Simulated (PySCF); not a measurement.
Members of one series of related molecules.

All values: B3LYP/def2-SVPD (PySCF) at PBE0-D3(BJ)/def2-SVP geometries, gas phase, one conformer each. Core orbitals are frozen in the response; Δα² is half the sum of the squared differences of the principal polarisabilities. Atoms past krypton carry effective core potentials.

Question: Rank by polarisability anisotropy Δα, highest first.
A. Hf(eta5-pyrrolyl)Cl3 (`[Cl][Hf+]1234([Cl])([Cl])<-[cH]5[cH]->1[cH]->2[n-]->3[cH]->45`)
B. Hf(C5H4B(OH)2)Cl3 (`OB(O)[c-]12->[Hf+]345([Cl])([Cl])([Cl])<-[cH]([cH]->3[cH]->41)[cH]->52`)
C. Hf(C5H4SH)Cl3 (`S[c-]12->[Hf+]345([Cl])([Cl])([Cl])<-[cH]([cH]->3[cH]->41)[cH]->52`)
D. Hf(C5H4CHO)Cl3 (`O=C[c-]12->[Hf+]345([Cl])([Cl])([Cl])<-[cH]([cH]->3[cH]->41)[cH]->52`)
E. Hf(C5H4NH2)Cl3 (`N[c-]12->[Hf+]345([Cl])([Cl])([Cl])<-[cH]([cH]->3[cH]->41)[cH]->52`)

Answer: C (4.75 Å³), D (4.18 Å³), B (3.60 Å³), E (2.54 Å³), A (1.48 Å³).

Question: Rank by mean static polarisability, highest first.
A. Hf(C5H4NH2)Cl3, `N[c-]12->[Hf+]345([Cl])([Cl])([Cl])<-[cH]([cH]->3[cH]->41)[cH]->52`
B. Hf(eta5-pyrrolyl)Cl3, `[Cl][Hf+]1234([Cl])([Cl])<-[cH]5[cH]->1[cH]->2[n-]->3[cH]->45`
C. Hf(C5H4OH)Cl3, `O[c-]12->[Hf+]345([Cl])([Cl])([Cl])<-[cH]([cH]->3[cH]->41)[cH]->52`
D. Hf(C5H4SH)Cl3, `S[c-]12->[Hf+]345([Cl])([Cl])([Cl])<-[cH]([cH]->3[cH]->41)[cH]->52`
E. Hf(C5H4COOH)Cl3, `O=C(O)[c-]12->[Hf+]345([Cl])([Cl])([Cl])<-[cH]([cH]->3[cH]->41)[cH]->52`
F. Hf(C5H4SiH3)Cl3, `[SiH3][c-]12->[Hf+]345([Cl])([Cl])([Cl])<-[cH]([cH]->3[cH]->41)[cH]->52`

Answer: F (23.39 Å³), D (22.59 Å³), E (22.21 Å³), A (21.01 Å³), C (20.08 Å³), B (18.61 Å³).

Question: Rank by HOMO energy, lowest first.
A. `O[c-]12->[Hf+]345([Cl])([Cl])([Cl])<-[cH]([cH]->3[cH]->41)[cH]->52` (Hf(C5H4OH)Cl3)
B. `O=C(O)[c-]12->[Hf+]345([Cl])([Cl])([Cl])<-[cH]([cH]->3[cH]->41)[cH]->52` (Hf(C5H4COOH)Cl3)
C. `N[c-]12->[Hf+]345([Cl])([Cl])([Cl])<-[cH]([cH]->3[cH]->41)[cH]->52` (Hf(C5H4NH2)Cl3)
D. `OB(O)[c-]12->[Hf+]345([Cl])([Cl])([Cl])<-[cH]([cH]->3[cH]->41)[cH]->52` (Hf(C5H4B(OH)2)Cl3)
E. `S[c-]12->[Hf+]345([Cl])([Cl])([Cl])<-[cH]([cH]->3[cH]->41)[cH]->52` (Hf(C5H4SH)Cl3)
F. `O=C[c-]12->[Hf+]345([Cl])([Cl])([Cl])<-[cH]([cH]->3[cH]->41)[cH]->52` (Hf(C5H4CHO)Cl3)

Answer: B (-8.04 eV), F (-7.89 eV), D (-7.63 eV), A (-7.26 eV), E (-6.98 eV), C (-6.55 eV).

All values together:

```tsv
SMILES	formula	μ (D)	HOMO (eV)	LUMO (eV)	α (Å³)	Δα (Å³)	electrons	α per electron (Å³)	ΔSCF removal energy (eV)
N[c-]12->[Hf+]345([Cl])([Cl])([Cl])<-[cH]([cH]->3[cH]->41)[cH]->52	C5H6Cl3HfN	5.79	-6.55	-1.83	21.01	2.54	166	0.127	8.35
O[c-]12->[Hf+]345([Cl])([Cl])([Cl])<-[cH]([cH]->3[cH]->41)[cH]->52	C5H5Cl3HfO	3.92	-7.26	-2.04	20.08	1.46	166	0.121	9.09
O=C[c-]12->[Hf+]345([Cl])([Cl])([Cl])<-[cH]([cH]->3[cH]->41)[cH]->52	C6H5Cl3HfO	4.52	-7.89	-2.90	21.77	4.18	172	0.127	–
[SiH3][c-]12->[Hf+]345([Cl])([Cl])([Cl])<-[cH]([cH]->3[cH]->41)[cH]->52	C5H7Cl3HfSi	4.03	-7.80	-2.20	23.39	4.30	174	0.134	–
S[c-]12->[Hf+]345([Cl])([Cl])([Cl])<-[cH]([cH]->3[cH]->41)[cH]->52	C5H5Cl3HfS	3.73	-6.98	-2.12	22.59	4.75	174	0.130	8.81
OB(O)[c-]12->[Hf+]345([Cl])([Cl])([Cl])<-[cH]([cH]->3[cH]->41)[cH]->52	C5H6BCl3HfO2	4.61	-7.63	-2.07	22.47	3.60	180	0.125	–
[Cl][Hf+]1234([Cl])([Cl])<-[cH]5[cH]->1[cH]->2[n-]->3[cH]->45	C4H4Cl3HfN	4.12	-8.10	-2.45	18.61	1.48	158	0.118	9.93
O=C(O)[c-]12->[Hf+]345([Cl])([Cl])([Cl])<-[cH]([cH]->3[cH]->41)[cH]->52	C6H5Cl3HfO2	3.69	-8.04	-2.55	22.21	4.11	180	0.123	–
```

Conformers: `N[c-]12->[Hf+]345([Cl])([Cl])([Cl])<-[cH]([cH]->3[cH]->41)[cH]->52` (singlet state); `O[c-]12->[Hf+]345([Cl])([Cl])([Cl])<-[cH]([cH]->3[cH]->41)[cH]->52` (singlet state); `O=C[c-]12->[Hf+]345([Cl])([Cl])([Cl])<-[cH]([cH]->3[cH]->41)[cH]->52` (singlet state); `[SiH3][c-]12->[Hf+]345([Cl])([Cl])([Cl])<-[cH]([cH]->3[cH]->41)[cH]->52` (singlet state); `S[c-]12->[Hf+]345([Cl])([Cl])([Cl])<-[cH]([cH]->3[cH]->41)[cH]->52` (singlet state); `OB(O)[c-]12->[Hf+]345([Cl])([Cl])([Cl])<-[cH]([cH]->3[cH]->41)[cH]->52` (singlet state); `[Cl][Hf+]1234([Cl])([Cl])<-[cH]5[cH]->1[cH]->2[n-]->3[cH]->45` (singlet state); `O=C(O)[c-]12->[Hf+]345([Cl])([Cl])([Cl])<-[cH]([cH]->3[cH]->41)[cH]->52` (singlet state).

A dash marks a removal energy that wasn't run or isn't settled.

Q: How closely does the mean polarisability follow the number of electrons in this set?

A: The correlation coefficient is 0.87; α per electron runs from 0.118 to 0.134 Å³.

Time and hardware: 8 timed runs behind this (TDDFT B3LYP/def2-SVPD; inputs of 13 to 18 atoms) took 2.5 to 32 min of wall time each (median 7.4 min), on one thread of various Arm Neoverse and Intel Xeon processors. The hosts were shared, so the times are rough.
